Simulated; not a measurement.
All-electron atom: the bromine ion Br3+ in [Ar] 3d10 4s2 4p1 5s1 (not the ground configuration).

Calculated with a radial shooting solver on a logarithmic mesh with Libxc functionals: Dirac Kohn-Sham, BLYP, spin-unpolarised, spherical densities, finite nucleus; open shells fill j = l - 1/2 first; Fermi nuclear charge, rms radius 4.1629 fm.

Energy parts (eV):
| part | energy |
|---|---|
| total | -70850.720 |
| kinetic | 72659.978 |
| electron-nucleus | -169721.392 |
| Hartree | 28694.848 |
| exchange-correlation | -2484.153 |

Orbitals (lengths in bohr, moments of r in powers of bohr; r(max) is where P^2 peaks):
orbital  occ.  eigenvalue (eV)   <1/r>   r(max)     <r^2>  small-component weight
1s1/2       2        -13362.50   35.66  0.02791  0.002460                1.61e-02
2s1/2       2        -1777.882   7.956   0.1593   0.04230                3.18e-03
2p1/2       2        -1605.934   7.925   0.1252   0.03250                3.18e-03
2p3/2       4        -1558.378   7.664   0.1284   0.03395                3.10e-03
3s1/2       2        -282.3941   2.608   0.4839    0.3493                7.68e-04
3p1/2       2        -222.5819   2.491   0.4750    0.3626                7.17e-04
3p3/2       4        -215.7186   2.429   0.4837    0.3762                6.97e-04
3d3/2       4        -111.8402   2.172   0.4283    0.4212                5.78e-04
3d5/2       6        -110.7442   2.155   0.4310    0.4268                5.72e-04
4s1/2       2         -58.7789  0.8811    1.350     2.605                1.43e-04
4p1/2       1         -44.5129  0.7765    1.490     3.300                1.16e-04
4p3/2       0         -43.7167  0.7632    1.514     3.398                1.13e-04
5s1/2       1         -21.6946  0.3906    3.220     12.88                4.23e-05

The highest occupied level is 5s1/2 at -21.695 eV. The configuration is held as typed, so some empty levels lie below it. The electron density at the nucleus is 4.441e+04 e/bohr^3. Summed over all electrons, <r^2> = 28.86 bohr^2, which gives a Langevin (diamagnetic) susceptibility term of -22.9 x 10^-6 cm^3/mol. The density falls to 0.001 e/bohr^3 at r = 4.32 bohr.

The calculation behind this took 0.11 s of wall time on one thread (processor not recorded).
